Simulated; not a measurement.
`CC[SiH](F)[SiH3]` + `CO[SiH](N)O` → `CO[SiH](N)O[SiH3]` + `CC[SiH2]F`  (cleavage of the Si–Si bond)

Program: an electronic-structure code. Geometries: PBE0-D4/def2-TZVP. ΔE: electronic, gas phase. CCSD(T)/CBS is the MP2 limit (def2-TZVPP, def2-QZVPP) plus CCSD(T) − MP2 in def2-TZVPP, frozen cores. This one scheme is used for every species. DFT in def2-TZVPP. B3LYP here is the variant with VWN-RPA as its local correlation; programs differ in this. Each species was taken in one conformer, which may not be the lowest.

(1) Is it downhill or uphill in electronic energy at CCSD(T)/CBS, and by how much? (Estimate.)

(2) What do these levels give: PBE0-D4, B3LYP-D4, ωB97X-V, ωB97M-V, B2PLYP, PBE, r2SCAN, B3LYP, MP2/def2-TZVPP, SCS-MP2/def2-TZVPP, CCSD(T)/def2-TZVPP, MP2/CBS(def2)? (An estimate is asked.)

Largest T1 diagnostic among the species: 0.011.

Answers

(1) The calculation gave: Downhill: ΔE = -113.1 kJ/mol.

(2) The calculation gave: PBE0-D4 -94.9, B3LYP-D4 -113.2, ωB97X-V -109.9, ωB97M-V -114.6, B2PLYP -116.6, PBE -83.6, r2SCAN -104.2, B3LYP -111.1, MP2/def2-TZVPP -121.1, SCS-MP2/def2-TZVPP -125.8, CCSD(T)/def2-TZVPP -113.2, MP2/CBS(def2) -121.1 kJ/mol.

From PBE to PBE0 (25 % exact exchange), in def2-TZVPP and without D4, ΔE moves by −9.9 kJ/mol. In def2-TZVPP, CCSD(T) changes the Hartree–Fock value by +26.2 kJ/mol (the triples alone add +3.6 kJ/mol) and MP2 changes it by +18.3 kJ/mol.

Wall times of runs on species here (11 to 15 atoms): PBE0-D4/def2-TZVPP single point (4 runs), 3 to 4.7 s each on 2 to 4 threads, plus one NVIDIA H100 GPU for one of the runs; PBE0-D4/def2-TZVP vibrational analysis (3 runs), 1.7 to 4.4 min each on 2 to 4 threads, plus one NVIDIA H100 GPU for one of the runs. They ran on various AMD EPYC, Arm Neoverse and Intel Xeon processors. The hosts and some GPUs were shared with other jobs. The program was a development build.
